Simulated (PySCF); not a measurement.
Caution: the restricted solution is unstable towards spin-unrestricted or complex orbitals, so a lower solution exists and this singlet may not be the ground state.  The multiplicity was assumed; other spin states weren't computed.

B3LYP has the VWN-RPA correlation part, as in Gaussian. Delta-SCF ions had no search for a lower state. 

Z-matrix (Å, degrees):
```
Cr
Cr 1 1.6294
N 2 1.9834 1 99.26
H 3 1.0168 2 133.66 1 180.00
C 3 1.3285 4 114.20 2 -180.00
N 5 1.3285 3 117.21 4 -180.00
H 6 1.0168 5 114.20 3 -180.00
H 5 1.1060 3 121.40 4 0.00
N 1 1.9834 2 99.26 3 -180.00
H 9 1.0168 1 133.66 2 -179.99
C 9 1.3285 10 114.20 1 180.00
N 11 1.3285 9 117.21 10 180.00
H 12 1.0168 11 114.20 9 180.00
H 11 1.1060 12 121.40 13 0.00
```
Charge 0, multiplicity 1.

**Question.** Estimate the vertical ionisation energy (Delta-SCF), LUMO, dipole moment, HOMO–LUMO gap and HOMO that B3LYP-D3(BJ)/def2-TZVP // r2SCAN-D4/def2-SVP (PySCF) returns for this input.

**Answer.** 
```
Quantity                                   Value
--------------------------------------  --------
vertical ionisation energy (Delta-SCF)   6.05 eV
LUMO                                    -0.90 eV
dipole moment                             0.00 D
HOMO–LUMO gap                            3.38 eV
HOMO                                    -4.28 eV
```
